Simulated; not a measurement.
The same path of BClH$_{3}$Si$_{2}$ (7 atoms, charge -1, multiplicity 1) was run twice with different band settings. Lost on the way: Si1–H6. Made: B2–H6.

Level of theory: RKS PBE-D4/def2-SVP.

Relaxed end points:

```xyz
7
Properties=species:S:1:pos:R:3
Si -0.449 1.180 -0.281
B 0.279 -0.573 0.254
Si 0.543 -2.359 -0.117
Cl 1.608 -3.628 1.302
H 0.100 1.867 -1.531
H -0.123 2.173 0.831
H -1.958 1.341 -0.458
```

```xyz
7
Properties=species:S:1:pos:R:3
Si -0.575 1.076 -0.691
B 0.085 0.007 0.714
Si 0.804 -1.512 -0.316
Cl 1.490 -2.944 1.257
H -0.435 0.695 -2.152
H -0.017 0.284 1.899
H -1.351 2.394 -0.709
```

Common settings: spring 5.0 eV/Å²; optimiser quadratic models (default); start path through a guess of the saddle point; force threshold 0.05 eV/Å; iteration limit 60; end points relaxed.

| run | movable images | climbing image |
| --- | --- | --- |
| 1 | 7 | yes |
| 2 | 3 | no |

Q: What does each run give, and how far can it be trusted?

A: Run 1: converged after 15 iterations, highest image 0.386 eV above the first end. A vibrational analysis at the climbing image gives one clearly imaginary mode, 494i cm⁻¹: a first-order saddle point.
Run 2: converged after 10 iterations, highest image 0.166 eV above the first end. No image climbed, so the highest image needn't sit at the top of the path. A band with more images between the same ends climbed to 0.39 eV, so this one has probably stepped over the top. So few images can step over the top or miss a turn of the path.
The orbitals stay closed-shell, which can raise the energy where a bond breaks towards radicals; this wasn't checked here. Limits of this set-up: an anion without diffuse functions.

Wall-clock times: PBE-D4/def2-SVP relaxation (2 runs, 7 atoms), 12 to 20 s each; PBE-D4/def2-SVP vibrational analysis, 25 s; PBE-D4/def2-SVP path search (2 runs, 7 atoms), 33 s to 1.8 min each. They ran on 2 threads of AMD EPYC 7B13 (Zen 3). Launch command: `dft run input.yaml --threads 2 --pin off --max-ram 3072MiB --backend cpu --events-out ev --progress --plain --runs-dir out`. This isn't a like-for-like benchmark. The hosts were shared, so the times are rough. The program was a development build.
